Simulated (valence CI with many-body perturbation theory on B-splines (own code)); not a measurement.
Values are calculated unless marked as measured or tabulated.
Hs⁹⁵⁺: magnetic and hyperfine properties of the levels

Method: valence CI with perturbative core correlation (CI+MBPT): three valence electrons over a frozen Dirac-Fock core [Ne], a basis of 11 s, 11 p, 10 d, 8 f, 5 g, 2 h functions for each j, with the one-electron correlation potential Σ1, the two-electron term Σ2, the three-electron term Σ3, Breit, model QED; selected CI, second order for the rest, scaled by the run's own slope (own B-spline code, finite nucleus).

The last digits are not significant, and no measured levels were compared; by estimate large intervals hold to a few tenths of a per cent, small ones and those within an open d or f shell to about a per cent.

A/g_I is the dipole constant over the nuclear g factor μ/I (μ in nuclear magnetons, uniformly magnetised nucleus), B/Q the quadrupole constant per barn. Both hold the static response of the core; the bare values leave it out. Large factors of s and p1/2 electrons are usually good to 5 to 10 %; those of open d and f shells near neutrality can be off by tens of per cent, and small factors of p3/2, d and f electrons come from cancelling terms and can be off by a factor of two or in sign, in half-filled shells by more. B is blank for J = 1/2, where it vanishes, and for nearly pure S terms. Energies count from the lowest level.

Levels are named by their leading jj configuration (3d3/2^4 stands for four electrons in 3d with j = 3/2), which in mixed levels can hold well under half, so a name can repeat and another be missing. Letters in brackets count levels of one name in rising energy.

```
                        Level  E (× 10³ cm⁻¹)      g  A/g_I (MHz)  A/g_I bare  B/Q (MHz/b)  B/Q bare
           (3s^2 3p1/2) J=1/2            0.00  0.617     2.15e+07    2.12e+07                       
           (3s 3p1/2^2) J=1/2          2554.1  1.985     5.19e+07    5.10e+07                       
           (3s^2 3p3/2) J=3/2           19870  1.302       859000      850000      1930000   1910000
   (3s 3p1/2 3p3/2) J=3/2 [a]           21978  1.565      8900000     8750000      1590000   1570000
       (3s 3p1/2 3p3/2) J=5/2           22228  1.300     1.52e+07    1.49e+07      1790000   1770000
   (3s 3p1/2 3p3/2) J=3/2 [b]           22404  0.959      2800000     2770000       604000    602000
       (3s 3p1/2 3p3/2) J=1/2           22627  1.297    -2.31e+07   -2.27e+07                       
           (3s^2 3d3/2) J=3/2           23044  0.842         -305       25700       585000    586000
   (3s 3p1/2 3d3/2) J=3/2 [a]           24699  0.574     -3540000    -3450000       430000    435000
       (3s 3p1/2 3d3/2) J=5/2           24970  0.982     1.49e+07    1.47e+07       289000    296000
        (3p1/2^2 3p3/2) J=3/2           25012  1.167      4750000     4680000      1260000   1250000
       (3s 3p1/2 3d3/2) J=1/2           25370  0.413    -2.37e+07   -2.33e+07                       
   (3s 3p1/2 3d3/2) J=3/2 [b]           25576  1.244     1.00e+07     9850000       694000    691000
           (3s^2 3d5/2) J=5/2           26569  1.171       223000      231000       360000    361000
        (3p1/2^2 3d3/2) J=3/2           27763  0.765       468000      477000       354000    361000
   (3s 3p1/2 3d5/2) J=5/2 [a]           28725  1.335      4430000     4370000       336000    338000
       (3s 3p1/2 3d5/2) J=7/2           28937  1.207     1.06e+07    1.05e+07       232000    235000
   (3s 3p1/2 3d5/2) J=5/2 [b]           29078  1.016        92300      114000       307000    308000
       (3s 3p1/2 3d5/2) J=3/2           29110  1.113    -1.43e+07   -1.40e+07       189000    191000
        (3p1/2^2 3d5/2) J=5/2           31748  1.172       147000      169000       307000    309000
           (3s 3p3/2^2) J=5/2           41995  1.428     1.11e+07    1.09e+07       141000    139000
           (3s 3p3/2^2) J=1/2           42497  1.940     5.21e+07    5.12e+07                       
           (3s 3p3/2^2) J=3/2           42589  1.172     -9390000    -9220000      -117000   -116000
   (3s 3p3/2 3d3/2) J=5/2 [a]           44591  1.190      8370000     8240000       133000    131000
        (3p1/2 3p3/2^2) J=3/2           44743  1.397      4050000     3990000      -153000   -154000
   (3s 3p3/2 3d3/2) J=1/2 [a]           44867  2.127     3.20e+07    3.15e+07                       
   (3s 3p3/2 3d3/2) J=3/2 [a]           44903  1.223     -2150000    -2100000       129000    124000
       (3s 3p3/2 3d3/2) J=7/2           44956  1.176      7970000     7850000      2260000   2250000
        (3p1/2 3p3/2^2) J=1/2           44994  0.598      8770000     8650000                       
   (3s 3p3/2 3d3/2) J=5/2 [b]           45037  1.097       795000      799000      1190000   1180000
   (3s 3p3/2 3d3/2) J=3/2 [b]           45388  1.014      2880000     2850000      -913000   -903000
   (3s 3p3/2 3d3/2) J=5/2 [c]           45526  1.003       -26500       -8390       707000    708000
   (3s 3p3/2 3d3/2) J=1/2 [b]           45653  0.611     1.60e+07    1.58e+07                       
(3p1/2 3p3/2 3d3/2) J=5/2 [a]           47218  0.941      5380000     5300000      -129000   -125000
(3p1/2 3p3/2 3d3/2) J=3/2 [a]           47349  0.850      2990000     2960000     -1060000  -1040000
(3p1/2 3p3/2 3d3/2) J=1/2 [a]           47399  0.161     1.09e+07    1.07e+07                       
    (3p1/2 3p3/2 3d3/2) J=7/2           47461  0.981      3600000     3560000      2230000   2220000
           (3s 3d3/2^2) J=3/2           47689  0.793     -6550000    -6420000        92900     90800
(3p1/2 3p3/2 3d3/2) J=5/2 [b]           47743  1.070      1400000     1390000      1320000   1320000
(3p1/2 3p3/2 3d3/2) J=1/2 [b]           47800  1.718     1.77e+07    1.74e+07
```

Cost: the run behind this took 89 s (wall time) on one thread of Arm Neoverse V1. The host was shared, so the time is rough.
